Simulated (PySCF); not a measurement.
**What settings do to a single point of Dy(HCS2)3**

The sound run of Dy(HCS2)3 (singlet in the valence; each metal's 4f electrons, 9 of them, lie in its core potential, out of spins and levels) uses PySCF 2.14.0, RKS BP86, Dy lcecp-1-SVP with ECP55, S def2-SVP, C def2-SVP, H def2-SVP; non-relativistic Hamiltonian with scalar-relativistic core potentials where named; density fitting; no spin-orbit coupling, grid (50, 194), threshold 1e-8 Eh and 55 cycles, at the relaxed geometry:

```xyz
13

Dy    0.0000    0.0000    0.0000
S     2.3489   -0.6093    1.4068
S     2.3489    0.6093   -1.4068
C     3.0918    0.0000    0.0000
H     4.2031    0.0000    0.0000
S    -0.6468    2.3388    1.4068
S    -1.7021    1.7296   -1.4068
C    -1.5459    2.6776    0.0000
H    -2.1015    3.6400    0.0000
S    -1.7021   -1.7296    1.4068
S    -0.6468   -2.3388   -1.4068
C    -1.5459   -2.6776    0.0000
H    -2.1015   -3.6399    0.0000
```

There Dy1 has a Mulliken charge of 0.87 e and the dipole about the centre of mass is 0.00 D. Each run below changes one thing and starts from free metal ions and neutral atoms unless it says otherwise; with 55 cycles, smearing, a level shift and second-order steps follow where DIIS fails, and their cycles count. Energy shifts count from the sound run. On f atoms grids over 110 angular points are at least (60, 302).

```
                             change        outcome  cycles  energy shift (eV)  largest force component (eV/Å)  charge on Dy1 (e)  dipole about the centre of mass (D)
spin (2S) set to 8, limit 97 cycles  not converged      97                  –                               –                  –                                    –
```

Question: One further run converged with energy shift (eV) 2.02, largest force component (eV/Å) 4.18, charge on Dy1 (e) 0.71, dipole about the centre of mass (D) 0.00. Which change was it?
A. threshold 1e-06
B. start from the bare core Hamiltonian, limit 66 cycles
C. all coordinates × 0.94

Answer: C.

Question: And the other changes listed?

Answer: 
```csv
change,outcome,cycles,energy shift (eV),largest force component (eV/Å),charge on Dy1 (e),dipole about the centre of mass (D)
"start from the bare core Hamiltonian, limit 66 cycles",converged,19,0.0000,0.01,0.87,0.00
threshold 1e-06,converged,8,0.0000,0.01,0.87,0.00
```

Forces carry noise of the integration grid, about 0.01 to 0.03 eV/Å.

An lcecp potential fixes the number of 4f electrons, so in runs with it no electron can move into or out of that shell.

Time and hardware: 6 timed runs behind this (inputs of 13 atoms; 1 unconverged or failed) lasted 11 s to 2.7 min of wall time each (median 40 s), on 4 threads of Intel Xeon Platinum 8488C (Sapphire Rapids). The hosts were shared with other jobs, which can slow a run.
